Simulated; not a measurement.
Species: Ga IV. Configuration: [Ar] 3d10 (the NIST ground configuration).

All-electron calculation, scalar-relativistic Kohn-Sham, LDA (Slater exchange, Perdew-Wang correlation), spin-polarised, spherical densities, finite nucleus; Fermi nuclear charge, rms radius 3.9973 fm. Program: a radial shooting solver on a logarithmic mesh with Libxc functionals.

Energy parts (Ry):
total: -3877.88815
kinetic: 3942.36317
electron-nucleus: -9282.01820
Hartree: 1605.41069
exchange-correlation: -143.64380

Orbitals (lengths in bohr, moments of r in powers of bohr):
| orbital | occ. | eigenvalue (Ry) | <1/r> | <r^2> |
|---|---|---|---|---|
| 1s | 2 | -752.9802 | 31.25 | 0.003187 |
| 2s | 2 | -95.07636 | 6.833 | 0.05617 |
| 2p | 6 | -83.18636 | 6.710 | 0.04467 |
| 3s | 2 | -13.31806 | 2.182 | 0.4928 |
| 3p | 6 | -9.73258 | 2.031 | 0.5445 |
| 3d | 10 | -3.88444 | 1.672 | 0.7939 |

The highest occupied level is 3d at -52.851 eV. For comparison, the ionisation energy in NIST's Atomic Spectra Database is 63.24 eV (measured). In exact Kohn-Sham theory the highest level is minus the ionisation energy, but local and semilocal functionals leave it too shallow, through self-interaction and a potential that decays too fast; potentials with the right tail come closer. The density falls to 0.001 e/bohr^3 at r = 2.58 bohr. The electron density at the nucleus is 2.838e+04 e/bohr^3 (large components only).

Cost: the calculation behind this took 0.18 s on one thread (processor not recorded).
